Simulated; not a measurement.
Values are calculated unless marked as measured or tabulated.
Initial-state core-level shifts of neutral livermorium when its valence configuration changes from [Rn] 5f14 6d10 7s2 7p4. Code: a radial shooting solver on a logarithmic mesh with Libxc functionals. Model: Dirac Kohn-Sham, PBE, spin-unpolarised, spherical densities, finite nucleus; open shells fill j = l - 1/2 first; Fermi nuclear charge, rms radius 6.12 fm (estimated from 0.836 A^(1/3) + 0.57 fm). Shifts are changes of the shell-averaged eigenvalues in eV (positive: less bound); the change of the density at the nucleus, which sets a Mossbauer isomer shift, is in e/bohr^3, on a base of 5.052e+07.

\begin{tabular}{lrrrrr}
valence & 3s & 3p & 4s & 4f & density at nucleus \\ \hline
5f13 6d10 7s2 7p5 & -16.535 & -16.525 & -16.110 & -16.098 & +2546 \\
5f14 6d9 7s2 7p5 & -5.111 & -5.106 & -5.068 & -5.060 & +795 \\
5f14 6d10 7p6 & -5.347 & -5.346 & -5.357 & -5.353 & -7476 \\
5f14 6d9 7s1 7p6 & -7.744 & -7.738 & -7.703 & -7.693 & -3063 \\
5f14 6d8 7s2 7p6 & -10.205 & -10.195 & -10.110 & -10.093 & +1587 \\
5f14 6d9.5 7s2 7p4.5 & -2.560 & -2.558 & -2.540 & -2.536 & +398 \\
5f13 6d9 7s2 7p6 & -21.720 & -21.704 & -21.239 & -21.217 & +3359 \\
5f14 6d10 7s1 7p5 & -2.742 & -2.742 & -2.748 & -2.745 & -3596 \\
\end{tabular}

Time and hardware: 9 timed runs behind this took 0.27 to 0.28 s of wall time each (median 0.28 s), on one thread (processor not recorded).
